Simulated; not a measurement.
Two spin states of each member, Al-XY, Y = hydroxy. Gas-phase values, no solvent. Strings in code marks are SMILES.

Quantity: adiabatic spin-state energy, in eV. Some species have an unstable restricted or a spin-contaminated DFT solution; their geometries come from it and their DFT energies are left out. Coupled cluster starts from unrestricted HF for open shells and from restricted HF for singlets.

Starting species: `[OH][Al-][AlH2]` (charge -1, multiplicity 1). Species formed or compared: `[OH][Al-][AlH2]`: multiplicity 3 minus multiplicity 1 (charge -1, multiplicity 3), with this geometry (Å):

```xyz
6

O      2.2606    -0.4539     0.0790
Al     0.8939     0.4606    -0.5478
Al    -1.5127     0.0776     0.0890
H      3.1184    -0.1846    -0.2491
H     -2.6478     1.0153    -0.5860
H     -2.1076    -1.0266     1.1216
```

**Question.** Predict the adiabatic spin-state energy from BLYP/aug-cc-pVTZ // PBE0-D3(BJ)/def2-TZVPD.

**Answer.** 0.348 eV.
